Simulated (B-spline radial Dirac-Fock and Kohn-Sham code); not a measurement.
These are calculated numbers from an atomic code on a B-spline grid; the model is Dirac-Fock energy differences between relaxed states, corrected for Breit and QED terms. Free atoms and ions in their tabulated ground configurations, energies from the vacuum level.

Question: Order these levels by binding energy, lowest first.
A. Pa²⁺ 2s
B. No³⁺ 2p1/2
C. Nb 1s
D. Ra 2p1/2
E. Am²⁺ 2s
F. Rn⁴⁺ 2p1/2

Answer: F (17383.3 eV), D (18491.7 eV), C (18990.7 eV), A (21132.9 eV), E (23830.8 eV), B (28294.5 eV).
